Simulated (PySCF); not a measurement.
Assignment exercise: C₄H₄O₃Si

Numbering as in the mapped SMILES `[O:1]=[C:2]=[C:3]1[CH2:4][C:5](=[O:6])[SiH2:7][O:8]1`; H(Xn) means a hydrogen on atom n.

- structure optimised with GFN2-xTB
- NMR shieldings at PBE0/pcSseg-1/GIAO
- run in PySCF
- equivalent nuclei averaged, isolated molecule, non-relativistic, a single conformation

δ = σ(ref) − σ, references computed at the same level: 13C, 1H vs TMS.

(1) Assign these signals to the numbered atoms. 13C{1H} NMR (computed): δ 254.6, 248.0, 91.2, 41.8.

(2) Assign these signals to the numbered atoms. 1H NMR (400 MHz, computed): δ 4.85 (s, 2H), 3.64 (s, 2H).

Answers

(1) 
| δ (ppm) | atoms | environment | reason |
| --- | --- | --- | --- |
| 254.6 | C2 | central carbon of a ketene | – |
| 248.0 | C5 | carbonyl carbon | – |
| 91.2 | C3 | terminal carbon of a ketene | – |
| 41.8 | C4 | sp3 CH2 α to a carbonyl | α to the electron-withdrawing carbonyl group |

(2) 
```tsv
δ (ppm)	atoms	environment	reason
4.85	H(Si7)	hydrogen on a silicon bonded to C, O, in a 5-membered ring	–
3.64	H(C4)	hydrogen on an sp3 CH2 α to a carbonyl	–
```

Shifts are as computed. Against solution values, carbons near 30 ppm lie about +3 ppm off and those near 130 ppm about +5 ppm. Of 1211 compounds with measured shifts, 218 miss one by over three times the rms of a fit or turn the order of signals round; such compounds aren't used in these exercises. No couplings were computed; multiplicities are counted from neighbouring protons, with m where these are inequivalent, close in shift, in a saturated or five-membered ring or joined by F or P, and br s for small geminal =CH2 splittings.

Cost: the PBE0/pcSseg-1 NMR shielding run behind this (12 atoms in its input) took 68 s of wall time on one thread of Intel Xeon at 2.5 GHz, with a peak memory of 0.73 GiB. The host was shared, so the time is rough.
